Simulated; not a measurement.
The numbers below are computed, except where a source is named.
At4+, 81 electrons, occupied as [Hg] 6p1.

Code: a radial shooting solver on a logarithmic mesh with Libxc functionals. Model: Dirac Kohn-Sham, PBE, spin-unpolarised, spherical densities, finite nucleus; open shells fill j = l - 1/2 first; Fermi nuclear charge, rms radius 5.5391 fm.

Energy parts (eV):
part                       energy
total                  -623580.36
kinetic                 735181.68
electron-nucleus      -1582362.69
Hartree                 234874.34
exchange-correlation    -11273.69

Orbitals (lengths in bohr, moments of r in powers of bohr; <r^-3> diverges for s and p1/2):
orbital  occ.  eigenvalue (eV)      <r>  <r^-3>  small-component weight
1s1/2       2        -95713.63  0.01529       -                1.06e-01
2s1/2       2        -17371.28  0.06359       -                2.46e-02
2p1/2       2        -16716.00  0.05196       -                2.48e-02
2p3/2       4        -14116.27  0.06126   26570                2.15e-02
3s1/2       2        -4269.497   0.1653       -                8.34e-03
3p1/2       2        -3970.598   0.1559       -                8.30e-03
3p3/2       4        -3384.552   0.1728    6370                7.36e-03
3d3/2       4        -2894.660   0.1498    1123                7.25e-03
3d5/2       6        -2771.407   0.1548   901.5                7.00e-03
4s1/2       2        -1037.418   0.3632       -                2.92e-03
4p1/2       2        -905.8640   0.3632       -                2.82e-03
4p3/2       4        -759.5049   0.3982    1601                2.46e-03
4d3/2       4        -545.4685   0.4000   259.0                2.26e-03
4d5/2       6        -518.1684   0.4110   202.8                2.17e-03
4f5/2       6        -239.2835   0.4148   46.55                1.81e-03
4f7/2       8        -232.7862   0.4207   43.95                1.78e-03
5s1/2       2        -227.2952   0.7892       -                8.36e-04
5p1/2       2        -180.2215   0.8342       -                7.47e-04
5p3/2       4        -150.3568   0.9190   323.3                6.31e-04
5d3/2       4         -83.0658    1.090   38.64                4.48e-04
5d5/2       6         -79.0777    1.124   29.72                4.24e-04
6s1/2       2         -57.3912    1.815       -                1.81e-04
6p1/2       1         -45.1429    2.041       -                1.43e-04
6p3/2       0         -40.5092    2.236   50.60                1.21e-04

The highest occupied level is 6p1/2 at -45.143 eV. For comparison, the ionisation energy in NIST's Atomic Spectra Database is 50.390 eV (semi-empirical). In exact Kohn-Sham theory the highest level is minus the ionisation energy, but local and semilocal functionals leave it too shallow, through self-interaction and a potential that decays too fast; potentials with the right tail come closer. The density falls to 0.001 e/bohr^3 at r = 3.41 bohr. The electron density at the nucleus is 3.504e+06 e/bohr^3.

Beside tabulated values, note that spin-unpolarised runs miss the spin-polarisation part of the exchange energy of open shells.

The calculation behind this took 0.16 s of wall time on one thread (processor not recorded).
